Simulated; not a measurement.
Reaction (redistribution): `[SiH3]C[SiH2]Br` + `C#[C][Zr]([F])([Cl])[Cl]` → `C#C[SiH2]C[SiH3]` + `[F][Zr]([Cl])([Cl])[Br]`

Calculated with an electronic-structure code (gas phase, PBE0-D4/def2-TZVP geometries, no zero-point term in ΔE). CCSD(T)/CBS is the MP2 limit (def2-TZVPP, def2-QZVPP) plus CCSD(T) − MP2 in def2-TZVPP, frozen cores. DFT in def2-TZVPP. B3LYP here is the variant with VWN-RPA as its local correlation; programs differ in this. Elements past krypton have def2 core potentials. For Br, Zr outer-core shells are correlated without core-valence functions, which leaves a few kJ/mol of doubt a bond. Scalar relativity is left out up to krypton. One conformer a species, not always the lowest.

```csv
level,ΔE (kcal/mol),difference from CCSD(T)/CBS
PBE-D4,-17.1,0.4
PBE,-17.0,0.5
r2SCAN,-17.8,-0.3
PBE0,-17.4,0.1
B3LYP,-17.6,-0.1
HF/def2-TZVPP,-17.4,0.1
SCS-MP2/def2-TZVPP,-17.1,0.4
SCS-MP2/def2-QZVPP,-17.4,0.1
HF/CBS(def2),-17.7,-0.2
CCSD/CBS(def2),-17.4,0.1
CCSD(T)/CBS,-17.5,0
```

Largest T1 diagnostic among the species: 0.016.

CCSD(T)/CBS has its own doubt, a few kJ/mol and more with outer-core shells, so smaller differences from it don't rank the levels.

Wall-clock times of runs on species here (5 to 13 atoms): PBE-D4/def2-TZVPP single point (4 runs), 1.6 to 3.3 s each; CCSD(T)/def2-TZVPP single point (4 runs), 36 s to 4.9 min each. They ran on 4 threads of Arm Neoverse V1 or Intel Xeon Platinum 8581C. The hosts were shared with other jobs. The program was a development build.
